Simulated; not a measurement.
Consider the substitution at a C–Si bond: `C[SiH2]OC(F)F` + `FB(F)[SeH]` → `C[Se]B(F)F` + `FC(F)O[SiH3]`.

Gas-phase electronic energies from the program, PBE0-D4/def2-TZVP geometries. CCSD(T)/CBS adds triple-zeta CCSD(T) − MP2 to the extrapolated MP2 energy (def2 sets, frozen cores). Functionals use def2-TZVPP. For Se outer-core shells are correlated without core-valence functions, which leaves a few kJ/mol of doubt a bond. Scalar relativity is left out up to krypton. One conformer a species, not always the lowest.

```csv
level,ΔE (kJ/mol)
PBE0-D4,51.1
ωB97M-V,52.0
PBE,48.5
MP2/def2-TZVPP,46.3
CCSD/def2-TZVPP,47.9
CCSD(T)/def2-TZVPP,47.0
SCS-MP2/def2-QZVPP,44.5
HF/CBS(def2),46.9
```

Question: What does CCSD(T)/CBS give? (Best estimate.)

Answer: Computed: +48.9 kJ/mol. The listed levels differ from it by 2.2, 3.1, -0.4, -2.6, -1.0, -1.9, -4.4, -2.0 kJ/mol.

Largest T1 diagnostic among the species: 0.012.

CCSD(T)/CBS has its own doubt, a few kJ/mol and more with outer-core shells, so smaller differences from it don't rank the levels.

Wall-clock times of runs on species here (5 to 12 atoms): PBE0-D4/def2-TZVPP single point (4 runs), 1.4 to 4.9 s each; CCSD(T)/def2-TZVPP single point (4 runs), 28 s to 7 min each. They ran on 2 to 4 threads of Arm Neoverse V1 or Intel Xeon at 2.5 GHz (where recorded). Some hosts were shared with other jobs. The program was a development build.
